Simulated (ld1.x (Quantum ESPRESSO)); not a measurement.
# bismuth: PAW pseudisation with PBEsol, scalar-relativistic reference atom.

ld1.x (Quantum ESPRESSO) 7.5 input, shortened:

```
&input
   title='Bi', zed=83., rel=1, dft='PBESOL', iswitch=3,
   config='[Xe] 4f14 5d10 6s2 6p3 6d-2'
 /
 &inputp
   pseudotype=3, lpaw=.true., tm=.true., lloc=-1, rcloc=1.50,
   nlcc=.false.,
   which_augfun='BG', rmatch_augfun=1.45
 /
6
6S  1  0   2.00   0.00  1.75  1.90  0.0
6S  1  0   0.00   2.40  1.75  1.90  0.0
6P  2  1   3.00   0.00  2.10  2.60  0.0
6P  2  1   0.00   0.65  2.10  2.60  0.0
6D  3  2  -2.00   0.20  2.00  2.65  0.0
6D  3  2  -2.00   0.55  2.00  2.65  0.0
 &test
   configts(1)='6s2 6p3'
 /
```

All-electron outer shells of the reference configuration (PBEsol, scalar-relativistic, ld1.x):

| shell | level (eV) | outermost node (bohr) | outermost maximum (bohr) |
| --- | --- | --- | --- |
| 5p | -95.82 | 0.48 | 0.86 |
| 5d | -27.06 | 0.51 | 1.03 |
| 6s | -14.53 | 0.98 | 1.86 |
| 6p | -4.60 | 1.14 | 2.44 |

Does this generation succeed?

No. ld1.x (Quantum ESPRESSO) 7.5 stopped with "new_paw_hamiltonian: negative rho": the spherical valence density built from the smooth waves and the augmentation charge turned negative at some radius.

The calculation behind this lasted 0.98 s of wall time on one thread (processor not recorded).
